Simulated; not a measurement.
Kinetic energies: the exact non-interacting value of the Kohn-Sham orbitals and orbital-free approximations, as 100 (|E| - |E exact|)/|E exact|, negative where the magnitude is too small. Species: Mc [Rn] 5f14 6d10 7s2 7p3; Ti4+ [Ar]; Cs4+ [Kr] 4d10 5s2 5p3. All-electron calculation, non-relativistic Kohn-Sham, exchange-only PBE, spin-polarised, spherical densities, point nucleus. Program: a radial shooting solver on a logarithmic mesh with Libxc functionals. Every spin shell is full or empty, so the densities are truly spherical. Functionals are evaluated on that one density, not self-consistently.

functional            Mc     Ti4+     Cs4+
exact (hartree)  43581.9  844.959  7549.43
Thomas-Fermi       -4.10    -6.86    -5.17
von Weizsacker    -68.68   -44.62   -59.68
TF + vW           +27.22   +48.52   +35.15
TF + vW/9          -0.62    -0.71    -0.69
TF + vW/5          +2.16    +4.21    +2.89
LC94               +0.04    +0.02    +0.05
revAPBEK           +0.16    +0.43    +0.26
Perdew 92          -0.62    -0.70    -0.68
Thakkar            -0.87    -0.30    -0.62
Pearson            -0.74    -1.41    -0.91
LKT               +13.89   +27.11   +18.50
PG1               +10.79   +21.74   +14.51
DePristo-Kress     -0.21    -0.03    -0.13
Ernzerhof          -0.45    -0.19    -0.43

Time and hardware: 3 timed runs behind this took 0.08 to 0.26 s of wall time each, on one thread (processor not recorded).
